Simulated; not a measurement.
Cost and result for the atomization energy of `[SiH3]C#CCl` (7 atoms, 6 bonds).

The species carries charge 0 and has multiplicity 1. The geometry is a stationary point of PBE0-D4/def2-TZVP. Program: an electronic-structure code. All runs use 4 threads of a server CPU on a shared host. Times are those of one run each, without the atoms' runs, and a repeat can differ threefold. Electronic energies, without spin–orbit coupling; frozen cores. CCSD(T)/CBS adds CCSD(T) − MP2 in def2-TZVPP to the MP2 limit, and its time is that of the two runs behind it. T1 = 0.012. B3LYP takes the VWN-RPA correlation (the form of Gaussian; ORCA's B3LYP/G). HSE06 is the plane-wave form, built on full-range PBE exchange.

CCSD(T)/CBS is a level of theory with its own doubt, some kJ/mol a heavy atom from the limit and from the frozen cores, so smaller differences don't rank the functionals.

```csv
level,functions,wall time
revPBE-D4/def2-TZVPP,188,4.4 s
CCSD(T)/def2-SVP,79,4.9 s
BLYP-D4/def2-TZVPP,188,5.5 s
PBE-D4/def2-TZVPP (with forces),188,5.5 s
HSE06-D4/def2-TZVPP,188,6.5 s
CAM-B3LYP-D4/def2-TZVPP,188,7.5 s
B3LYP-D4/def2-TZVPP (with forces),188,8 s
B2PLYP/def2-TZVPP,188,10 s
ωB97X-V/def2-TZVPP,188,14 s
B97M-V/def2-TZVPP,188,15 s
MP2/def2-QZVPP,344,27 s
CCSD(T)/def2-TZVPP,188,61 s
CCSD(T)/CBS(def2),–,88 s
```

(1) What atomization energy does each give, and how far from CCSD(T)/CBS? (An estimate is asked.)

## Answers

(1) The program gave:
```
                            level  atomization (kcal/mol)  difference from CCSD(T)/CBS  per bond
             revPBE-D4/def2-TZVPP                   597.6                          0.9       0.1
                 CCSD(T)/def2-SVP                   561.6                        -35.1      -5.8
               BLYP-D4/def2-TZVPP                   597.1                          0.4       0.1
  PBE-D4/def2-TZVPP (with forces)                   613.0                         16.3       2.7
              HSE06-D4/def2-TZVPP                   600.3                          3.6       0.6
          CAM-B3LYP-D4/def2-TZVPP                   596.3                         -0.4      -0.1
B3LYP-D4/def2-TZVPP (with forces)                   596.1                         -0.6      -0.1
                B2PLYP/def2-TZVPP                   592.2                         -4.5      -0.8
               ωB97X-V/def2-TZVPP                   598.0                          1.3       0.2
                B97M-V/def2-TZVPP                   601.5                          4.8       0.8
                   MP2/def2-QZVPP                   606.3                          9.6       1.6
               CCSD(T)/def2-TZVPP                   580.0                        -16.7      -2.8
                CCSD(T)/CBS(def2)                   596.7                          0.0       0.0
```

At CCSD(T), def2-SVP lies −35.1 kcal/mol from the extrapolated value and def2-TZVPP −16.8 kcal/mol: correlation converges slowly with the basis, and small sets miss more of it in the bonded molecule than in its fragments. From BLYP to BHLYP (50 % exact exchange), in def2-TZVPP and without D4, the atomization energy moves by −17.5 kcal/mol: exact exchange takes away binding that semilocal exchange gives to molecules. The D4 term adds +5.3 kcal/mol with B3LYP and +2.8 kcal/mol with PBE0; it sums over pairs of atoms, weighted by their polarisabilities, and B3LYP, whose exchange is more repulsive, gets the larger term.
